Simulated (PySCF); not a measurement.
CH₃Si (SMILES [CH]=[SiH2]), doublet, geometry from GFN2-xTB; HF/6-31G* (PySCF).

A correct input:

Input for PySCF:
```python
from pyscf import gto, scf

mol = gto.Mole()
mol.atom = '''
    C     1.172354   -0.517596    0.062932
    Si   -0.455208    0.165753   -0.022653
    H     2.032849    0.156270    0.055806
    H    -1.166283    1.456562   -0.110250
    H    -1.527777   -0.827802   -0.005999
'''
mol.basis = '6-31g*'
mol.charge = 0
mol.spin = 1
mol.verbose = 5
mol.build()

mf = scf.UHF(mol)
mf.kernel()
```

It converges to -328.35021 Eh.

Edit:
```diff
 mol.atom = '''
-    C     1.172354   -0.517596    0.062932
-    Si   -0.455208    0.165753   -0.022653
-    H     2.032849    0.156270    0.055806
-    H    -1.166283    1.456562   -0.110250
-    H    -1.527777   -0.827802   -0.005999
+C     2.21542796   -0.97811429    0.11892362
+Si   -0.86021862    0.31322806   -0.04280865
+H     3.84152788    0.29530826    0.10545728
+H    -2.20395585    2.75250340   -0.20834172
+H    -2.88707918   -1.56431884   -0.01133620
 '''
```

Predict the outcome of the edited job.

Coordinates in bohr were typed where the program reads ångström. The run ends without an error, but with the wrong result: -327.86552 Eh against -328.35021 Eh for the correct input (304.1 kcal/mol). Signs: nuclear repulsion 23.20 Eh in place of 43.85 Eh.

Edit:
```diff
 mf = scf.UHF(mol)
+mf.max_cycles = 200
+mf.conv_tol = 1e-2
 mf.kernel()
```

What does the program do after this edit?

mf.max_cycles is no attribute (max_cycle is), and conv_tol is loose. The run ends without an error, but with the wrong result: -328.34968 Eh against -328.35021 Eh for the correct input (0.331 kcal/mol). Signs: <S^2> 0.75 in place of 0.76.

Edit:
```diff
 mol.charge = 0
-mol.spin = 1
+mol.spin = 3
 mol.build()
```

What does the program do after this edit?

The spin was typed as 3, another state of the same parity. The run ends without an error, but with the wrong result: -328.33502 Eh against -328.35021 Eh for the correct input (9.53 kcal/mol). Signs: electrons (alpha, beta) 13, 10 in place of 12, 11; <S^2> 3.78 in place of 0.76.

Edit:
```diff
 '''
-mol.basis = '6-31g*'
+mol.basis = '6-3g1*'
 mol.charge = 0
```

What does the program do after this edit?

The basis name is misspelt as 6-3g1*. The program stops before any SCF cycle: `pyscf.lib.exceptions.BasisNotFoundError: 6-3g1*`.
